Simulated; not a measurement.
Reactions of `C=C[CH2][GeH3]`.

Isolated molecules relaxed with PBE0-D4/def2-TZVP; ΔE leaves out vibrations. CCSD(T)/CBS adds triple-zeta CCSD(T) − MP2 to the extrapolated MP2 energy (def2 sets, frozen cores). This one scheme is used for every species. DFT in def2-TZVPP. B3LYP here is the variant with VWN-RPA as its local correlation; programs differ in this. For Ge outer-core shells are correlated without core-valence functions, which leaves a few kJ/mol of doubt a bond. Scalar relativity is left out up to krypton. One conformer a species, not always the lowest.

```tsv
reaction	B3LYP-D4 (kJ/mol)	B2PLYP (kJ/mol)	PBE0-D4 (kJ/mol)	CCSD(T)/CBS(def2) (kJ/mol)
`C=C[CH2][GeH3]` + `OBS` → `C=CSBO` + `[CH3][GeH3]`	7	9	9	12
`C=C[CH2][GeH3]` + `N[SiH2][SiH3]` → `[SiH3][SiH2][NH][GeH3]` + `C=CC`	-25	-26	-21	-23
`C=C[CH2][GeH3]` + `O[SiH3]` → `C=CCO[SiH3]` + GeH₄	66	70	72	77
`C=C[CH2][GeH3]` + `N=CF` → `N=[C](F)[GeH3]` + `C=CC`	2	2	4	6
`C=C[CH2][GeH3]` + `[Cl][AlH][Cl]` → `[Cl][Al]([Cl])[GeH3]` + `C=CC`	-51	-49	-56	-47
`C=C[CH2][GeH3]` + `CCS` → `C=CCSCC` + GeH₄	19	25	20	23
`C=C[CH2][GeH3]` + `O[SiH](F)S` → `O[SiH](F)[S][GeH3]` + `C=CC`	-67	-65	-67	-63
`C=C[CH2][GeH3]` + `N[SiH](O)F` → `O[SiH](F)[NH][GeH3]` + `C=CC`	-24	-24	-19	-21
`C=C[CH2][GeH3]` + `C[SiH2]O` → `C[SiH2][O][GeH3]` + `C=CC`	-56	-57	-47	-50
`C=C[CH2][GeH3]` + `[OH][AlH2]` → `C=C[O][AlH2]` + `[CH3][GeH3]`	21	23	24	33
```

Largest T1 diagnostic: 0.014, for `C=CSBO`.

Wall times of runs on species here (4 to 16 atoms): PBE0-D4/def2-TZVPP single point (24 runs), 0.7 to 7.5 s each on 2 to 4 threads, plus one NVIDIA H100 GPU for one of the runs; PBE0-D4/def2-TZVP vibrational analysis (22 runs), 11 s to 3.1 min each on 2 to 4 threads, plus one NVIDIA H100 GPU for 2 of the runs. They ran on various AMD EPYC, Arm Neoverse and Intel Xeon processors (where recorded). Some hosts and some GPUs were shared, and the program was a development build.
